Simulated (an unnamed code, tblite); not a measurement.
Species of one formula, C₆H₉Br₃MoN₃ (quartet), each relaxed with PBE-D4/def2-SVP in the unnamed code.

In the def2 sets Mo takes a core potential; there is no spin–orbit coupling. The xTB rows come from tblite. Correlated methods freeze 36 core orbitals; core or outer-core shells of Br, Mo are correlated, in sets that lack core-valence functions. Single mean-field runs in def2-TZVP are fitted with def2-universal-jkfit.

Run but left out: MP2/def2-TZVP (A: ⟨S²⟩ 4.00, where a pure state has 3.75).

A: At MP2/def2-TZVP the charge 0 quartet is spin-contaminated (final ⟨S²⟩ up to 4.00, 3.75 for a pure state). B: At MP2/def2-TZVP the charge 0 quartet is spin-contaminated (final ⟨S²⟩ up to 4.01, 3.75 for a pure state).

Other spin states weren't relaxed.

A: fac-MoBr3(NCMe)3 (C6H9Br3MoN3)

```csv
atom,x (Å),y (Å),z (Å)
Br1,-1.4115,3.3088,-0.6099
Br2,1.0942,2.7584,2.1251
Br3,2.1607,2.5526,-1.4652
C4,2.5327,-0.6944,0.7902
C5,3.6045,-1.5967,1.1602
C6,-0.6432,-0.0027,-2.6601
C7,-1.0755,-0.5809,-3.9165
C8,-1.9810,0.2536,1.8667
C9,-3.0402,-0.2055,2.7427
Mo10,0.3435,1.6001,0.0091
N11,1.6991,0.0763,0.4985
N12,-0.2909,0.5114,-1.6673
N13,-1.1325,0.6732,1.1753
H14,3.9233,-1.4007,2.2046
H15,4.4774,-1.4428,0.4929
H16,3.2805,-2.6543,1.0812
H17,-0.2635,-0.5084,-4.6690
H18,-1.9598,-0.0324,-4.3016
H19,-1.3482,-1.6485,-3.7911
H20,-4.0070,0.2474,2.4410
H21,-2.8242,0.0947,3.7887
H22,-3.1386,-1.3094,2.7043
```

B: mer-MoBr3(NCMe)3 (C6H9Br3MoN3)

```csv
atom,x (Å),y (Å),z (Å)
Br1,-2.010,1.662,-0.360
Br2,2.060,-0.804,1.480
Br3,0.085,2.108,2.678
C4,-0.048,-1.473,-1.861
C5,-0.089,-2.360,-3.007
C6,1.983,2.651,-0.812
C7,2.847,3.660,-1.391
C8,-1.931,-1.350,2.474
C9,-2.801,-2.109,3.349
Mo10,0.030,0.542,0.704
N11,-0.018,-0.752,-0.937
N12,1.283,1.857,-0.313
N13,-1.227,-0.710,1.793
H14,-0.901,-2.063,-3.702
H15,-0.268,-3.405,-2.679
H16,0.875,-2.329,-3.553
H17,2.985,4.490,-0.668
H18,2.399,4.070,-2.318
H19,3.841,3.232,-1.630
H20,-2.954,-1.552,4.295
H21,-2.352,-3.094,3.588
H22,-3.789,-2.271,2.871
```

Problem. Estimate their order by electronic energy at RPA@PBE/def2-TZVP, counted from the lowest.

Solution. B (0.00) < A (0.25), in eV.

Problem. Do the other levels pick the same lowest one?

Solution. All that were run do. Energies above each level's lowest (eV):

| level | A | B |
| --- | --- | --- |
| GFN1-xTB | 0.10 | 0.00 |
| GFN2-xTB | 0.26 | 0.00 |
| HF/def2-TZVP | 0.41 | 0.00 |
| PBE-D4/def2-SVP | 0.18 | 0.00 |
| PBE-D4/def2-TZVP | 0.20 | 0.00 |
| r2SCAN-D4/def2-TZVP | 0.23 | 0.00 |
| r2SCANh-D4/def2-TZVP | 0.26 | 0.00 |
| PBE0-D4/def2-SVP | 0.25 | 0.00 |
| PBE0-D4/def2-TZVP | 0.27 | 0.00 |
| RPA@PBE/def2-TZVP | 0.25 | 0.00 |
Point groups (tolerance 0.1 Å): A not assigned, B not assigned. A and B have the same bonds, so they are conformers or stereoisomers.

Cost (inputs of 22 atoms): wall time on AMD EPYC 7R13, plus one NVIDIA H100 GPU. For example: PBE0-D4/def2-SVP single point in the unnamed code (2 runs), 3.5 to 4 s each on one NVIDIA H100 GPU, with 2 threads; r2SCAN-D4/def2-TZVP single point in the unnamed code (2 runs), 4.8 to 5.5 s each on one NVIDIA H100 GPU, with 2 threads; MP2/def2-TZVP single point in the unnamed code (2 runs), 6 to 6.5 s each on one NVIDIA H100 GPU, with 2 threads. The times give a sense of scale, and aren't a controlled comparison. The hosts and some GPUs were shared, so the times are rough. The unnamed code was a development build.
